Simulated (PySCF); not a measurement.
Constitutional and geometric isomers with formula C2H2ClF. All species are isolated molecules in the gas phase. Strings in code marks are SMILES.

The four lowest singlet excitations (Tamm–Dancoff). The numbers are results of PBE0-D4/def2-TZVP run with PySCF, not measurements. Excitations are Tamm–Dancoff values on a coarser integration grid. The basis has no diffuse functions, so Rydberg states are missing or too high.

```tsv
state	energy (eV)	wavelength (nm)	oscillator strength
S1	6.46	192	0.001
S2	7.23	171	0.365
S3	7.43	167	0.000
S4	7.91	157	0.000
```

Task: Name which member gives these states.
A) `F/C=C/Cl`
B) `F/C=C\Cl`
C) `C=C(F)Cl`

Result: A, `F/C=C/Cl`
